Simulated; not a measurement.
Values are calculated unless marked as measured or tabulated.
Coulomb parameter of the 5f shell of the curium ion Cm3+ in the model configuration [Rn] 5f6 7s1, as a second difference U = [E(n + 0.5) + E(n - 0.5) - 2 E(n)] / (0.5)^2 with all orbitals relaxed. "Bare": the charge of the atom changes with n. "Screened": the 7s shell takes up the change at fixed total charge, which measures U(5f,5f) + U(7s,7s) - 2 U(5f,7s). Level of theory: scalar-relativistic Kohn-Sham, PBE, spin-unpolarised, spherical densities, finite nucleus; Fermi nuclear charge, rms radius 5.8153 fm (a radial shooting solver on a logarithmic mesh with Libxc functionals).

case              configuration  E - E(n) (eV)
start              [Rn] 5f6 7s1          0.000
bare +0.5        [Rn] 5f6.5 7s1        -16.582
bare -0.5        [Rn] 5f5.5 7s1         20.417
screened +0.5  [Rn] 5f6.5 7s0.5         -5.325
screened -0.5  [Rn] 5f5.5 7s1.5          6.449

U(bare) = 15.338 eV, U(screened by 7s) = 4.497 eV, against the Slater integral F0(5f,5f) = 21.427 eV with frozen orbitals.

Run times: 5 timed runs behind this took 0.23 to 0.24 s of wall time each (median 0.23 s), on one thread (processor not recorded).
